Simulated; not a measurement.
Species: cesium atom, Cs, charge 0, multiplicity 2.

Wanted: ionisation energy to the singlet, in eV. Conventions: open shells spin-unrestricted; each state is the SCF solution reached for its charge and spin; def2 sets with scalar-relativistic core potentials past Kr; spin-orbit terms left out; LANL2DZ with its own core potentials from Na on.

| species | coefficient | E at B3LYP/LANL2DZ, Eh | E at wB97X-V/def2-TZVPD, Eh |
|---|---|---|---|
| charge 1, singlet | +1 | -19.73152 | -19.98819 |
| charge 0, doublet | -1 | -19.87709 | -20.12398 |

 1 Eh = 27.2114 eV.

Compute it at each level from the table.


- B3LYP/LANL2DZ: the sum of coefficient times E is 0.14557 Eh, or 3.961 eV. Result: 3.96 eV.
- wB97X-V/def2-TZVPD: the sum of coefficient times E is 0.13579 Eh, or 3.695 eV. Result: 3.70 eV.

The program is a code for electronic structure.
